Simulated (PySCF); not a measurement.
A PySCF script (with the pyscf-properties extension) for the NMR shieldings of SMILES C#C[SiH2]SCC, C4H8SSi, on a GFN2-xTB geometry:

```python
import basis_set_exchange as bse
import numpy as np
from pyscf import gto, dft
from pyscf.prop import nmr

atoms = """
C     2.610965   -0.289594   -1.159869
C     2.106820    0.075538   -0.130557
Si    1.237208    0.683783    1.382834
S    -0.376726    1.943600    0.718882
C    -1.116450    0.943847   -0.622972
C    -1.912403   -0.235005   -0.099118
H     3.071722   -0.615376   -2.048429
H     0.713751   -0.469265    2.115108
H     2.073233    1.566899    2.178035
H    -1.761178    1.638172   -1.160500
H    -0.308330    0.622542   -1.279828
H    -1.259751   -0.957025    0.387195
H    -2.423439   -0.730445   -0.922736
H    -2.656101    0.101881    0.619789
"""
names = dict.fromkeys(["C", "Si", "S", "H"], "pcSseg-1")
basis = {el: gto.basis.parse(bse.get_basis(n, elements=[el], fmt="nwchem")) for el, n in names.items()}
mol = gto.M(atom=atoms, basis=basis, charge=0, verbose=0)
mf = dft.RKS(mol, xc="PBE0")
mf.grids.level = 2
mf.grids.alignment = dft.numint.BLKSIZE   # the property module wants whole blocks of grid points
mf.conv_tol = 1e-9
mf.kernel()

calc = nmr.RKS(mf)   # GIAO
C = mf.mo_coeff
Co = C[:, mf.mo_occ > 0]
resp = mf.gen_response(singlet=True, hermi=2)
def vind(x):   # induced exchange potential for any number of trial vectors
    d = np.einsum("pi,xij,qj->xpq", C, 2 * x.reshape(-1, C.shape[1], Co.shape[1]), Co, optimize=True)
    return np.einsum("xpq,pi,qj->xij", resp(d - d.transpose(0, 2, 1)), C, Co, optimize=True).ravel()
mo1, _ = nmr.rhf.solve_mo1(calc, with_cphf=vind)
sigma = calc.kernel(mo1)
for i, s in enumerate(sigma):   # ppm
    print("%2d %-2s %9.2f" % (i, mol.atom_pure_symbol(i), np.trace(s) / 3))
```

**Question.** What are the results?

**Answer.** 
```
 0 C      80.64
 1 C     102.94
 2 Si    404.73
 3 S     636.02
 4 C     158.27
 5 C     167.70
 6 H      29.60
 7 H      26.50
 8 H      26.86
 9 H      29.08
10 H      28.67
11 H      30.33
12 H      30.37
13 H      30.46
```

These numbers come from an equivalent density-fitted implementation of the same equations, which agrees with the script to about 0.01 ppm for H and up to a few tenths of a ppm for heavy atoms, so last digits may differ.

**Question.** Turn these shieldings into chemical shifts. Referencing at the same level of theory: ¹³C (σ = 186.93 ppm) and ²⁹Si (σ = 349.16 ppm) and ¹H (σ = 31.72 ppm) against TMS; ³³S (σ = 503.73 ppm) vs CS2.

**Answer.** Averaging equivalent atoms: C 0: 106.3; C 1: 84.0; C 4: 28.7; C 5: 19.2; Si 2: -55.6; S 3: -132; H 7/8: 5.04; H 9/10: 2.84; H 6: 2.12; H 11/12/13: 1.33 ppm. 

Size and cost of the density-fitted run: 156 basis functions, 18 s wall time on 1 thread of an Intel Xeon Platinum 8488C, shared host; peak memory 0.72 GiB.
